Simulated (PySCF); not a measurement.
The PySCF input:
```python
from pyscf import gto, scf, dft

mol = gto.Mole()
mol.atom = '''
    Si   -0.00000000    0.00000000    0.00000000
    Cl    1.15408739    1.15122039    1.18326052
    Cl   -1.18855309   -1.15744030    1.14236817
    Cl    1.17148700   -1.16838046   -1.14884152
    Cl   -1.13702131    1.17460038   -1.17678717
'''
mol.basis = 'sto-3g'
mol.verbose = 4
mol.build()

mf = dft.RKS(mol)
mf.xc = 'wb97x'
mf.kernel()
```

Problem. What does this run give for the nuclear repulsion energy, Mulliken (on the basis functions themselves) charges in atom order, number of basis functions, total energy, dipole moment?

Solution. 
```yaml
nuclear_repulsion_energy: 529.0647 Eh
Mulliken (on the basis functions themselves) charges in atom order: Si1 1.00, Cl2 -0.25, Cl3 -0.25, Cl4 -0.25, Cl5 -0.25
number_of_basis_functions: 45
total_energy: -2107.0979 Eh
dipole_moment: 0.00 D
```
